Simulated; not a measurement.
Mn2+, configuration [Ar] 3d5.

All-electron calculation, non-relativistic Kohn-Sham, TPSS, spin-polarised, spherical densities, point nucleus; open shells are filled with parallel spins first; meta-GGA in the generalised Kohn-Sham scheme. Program: a radial shooting solver on a logarithmic mesh with Libxc functionals.

Energy parts (Ry):
part                       energy
total                 -2300.36425
kinetic                2298.58157
electron-nucleus      -5436.45245
Hartree                 940.96755
exchange-correlation   -103.46092

Orbitals (lengths in bohr, moments of r in powers of bohr):
\begin{tabular}{lrrr}
orbital & occ. & eigenvalue (Ry) & <r^2> \\ \hline
1s down & 1 & -470.7227 & 0.005076 \\
1s up & 1 & -470.7212 & 0.005076 \\
2s up & 1 & -55.34048 & 0.09404 \\
2s down & 1 & -55.18926 & 0.09367 \\
2p up & 3 & -47.50990 & 0.07587 \\
2p down & 3 & -47.38944 & 0.07549 \\
3s up & 1 & -7.68580 & 0.8527 \\
3s down & 1 & -7.28088 & 0.8589 \\
3p up & 3 & -5.45040 & 0.9668 \\
3p down & 3 & -5.04444 & 0.9830 \\
3d up & 5 & -1.90509 & 1.615 \\
3d down & 0 & -1.53057 & 1.868 \\
\end{tabular}

The highest occupied level is 3d up at -25.920 eV. Virial ratio -V/T = 2.00078.

Time and hardware: the calculation behind this took 0.25 s of wall time on one thread (processor not recorded).
